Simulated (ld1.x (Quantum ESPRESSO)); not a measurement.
**Wu–Cohen TM semilocal dataset for Sm (Z = 62), scalar-relativistic all-electron reference.**

```json
{"Element": "samarium", "Generator": "ld1.x (Quantum ESPRESSO) 7.5", "Type": "norm-conserving Troullier–Martins (semilocal form)", "Functional": "Wu–Cohen", "Relativity": "scalar-relativistic", "Frozen core": "[Xe]", "Valence charge": "8", "Reference configuration": "4f5.5 5d0.5 6s2 6p0", "Partial waves": "6p (bound, empty): rc 3.40 bohr; 5d (bound): rc 3.40 bohr; 4f (bound): rc 0.95 bohr; 6s (bound): rc 2.85 bohr", "Local potential": "the s channel", "Core correction": "none"}
```

All-electron outer shells of the reference configuration (Wu–Cohen, scalar-relativistic, ld1.x):

```json
{"shell": "5s", "level (eV)": "-44.99", "outermost node (bohr)": "0.68", "outermost maximum (bohr)": "1.25"}
{"shell": "5p", "level (eV)": "-24.61", "outermost node (bohr)": "0.73", "outermost maximum (bohr)": "1.42"}
{"shell": "4f", "level (eV)": "-5.10", "outermost node (bohr)": "–", "outermost maximum (bohr)": "0.61"}
{"shell": "6s", "level (eV)": "-3.84", "outermost node (bohr)": "1.68", "outermost maximum (bohr)": "3.57"}
{"shell": "5d", "level (eV)": "-2.23", "outermost node (bohr)": "0.83", "outermost maximum (bohr)": "2.09"}
{"shell": "6p", "level (eV)": "-1.26", "outermost node (bohr)": "2.02", "outermost maximum (bohr)": "4.76"}
```

Task: Does the generator finish with these settings?

Result: Yes, a potential is produced and its reference levels are reproduced.

Task: Tests: 4f6 5d0 6s2 6p0; 4f6 5d0 6s1 6p0; 4f6 5d0 6s0 6p0; 4f6 5d0 6s0 6p1; 4f5 5d1 6s1 6p0; 4f5 5d1 6s2 6p0; 4f6 5d0 6s0 6p2. Which has the largest error in its energy relative to the reference configuration, and how large is it?

Result: 4f6 5d0 6s1 6p0, with -172 meV (all-electron minus pseudo) on +5.02 eV.

The run behind this needed 2.3 s (wall time) on one thread (processor not recorded).
